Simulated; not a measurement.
Reactions of C2H10B2Si (`CCBB[SiH3]`).

Computed with an electronic-structure code on PBE0-D4/def2-TZVP structures; ΔE is electronic, products minus reactants. CCSD(T)/CBS is the MP2 limit (def2-TZVPP, def2-QZVPP) plus CCSD(T) − MP2 in def2-TZVPP, frozen cores. This one scheme is used for every species, atoms too. Functionals use def2-TZVPP. No spin–orbit coupling; open shells (•) take unrestricted orbitals. Spin–orbit coupling would lower the free atoms: a little for B, C, Si. def2 core potentials past Kr. Bonds to Ge, Sn are less sure, by a few kJ/mol each and by 10 to 20 or more in all where they break to atoms, as the def2 sets lack core-valence functions. Scalar relativity is left out up to krypton. One conformer a species, not always the lowest.

```tsv
reaction	r2SCAN-D4 (kJ/mol)	CCSD(T)/CBS(def2) (kJ/mol)
`CCBB[SiH3]` + `B[SiH2][SiH3]` → `BBCC` + `[SiH3]B[SiH2][SiH3]`	3	2
`CCBB[SiH3]` + `B[O][GeH3]` → `BOB[SiH3]` + `CC[BH][GeH3]`	-58	-72
`CCBB[SiH3]` + H₂ → `BB[SiH3]` + `CC`	-23	-24
`CCBB[SiH3]` → 2 B• + 2 C• + 10 H• + Si•	5309	5253
`CCBB[SiH3]` + `[OH][Sn][Cl]` → `[SiH3][O][Sn][Cl]` + `BBCC`	-106	-117
`CCBB[SiH3]` + H₂O → `OBB[SiH3]` + `CC`	-123	-121
`CCBB[SiH3]` + `SS` → `[SiH3]SS` + `BBCC`	-56	-61
`CCBB[SiH3]` + H–F → `CCF` + `BB[SiH3]`	64	77
`CCBB[SiH3]` + `F[SiH2]S[SiH3]` → `CCBS[SiH3]` + `F[SiH2]B[SiH3]`	6	-1
`CCBB[SiH3]` → `BBCC` + `[SiH2]`	257	231
```

Largest T1 diagnostic: 0.017, for `[OH][Sn][Cl]`.

Wall-clock times of runs on species here (2 to 15 atoms): PBE0-D4/def2-TZVPP single point (22 runs), 0.05 to 7.5 s each; PBE0-D4/def2-TZVP vibrational analysis (19 runs), 0.15 s to 8.5 min each. They ran on 2 to 4 threads of various Arm Neoverse and Intel Xeon processors (where recorded). Some hosts were shared with other jobs. The program was a development build.
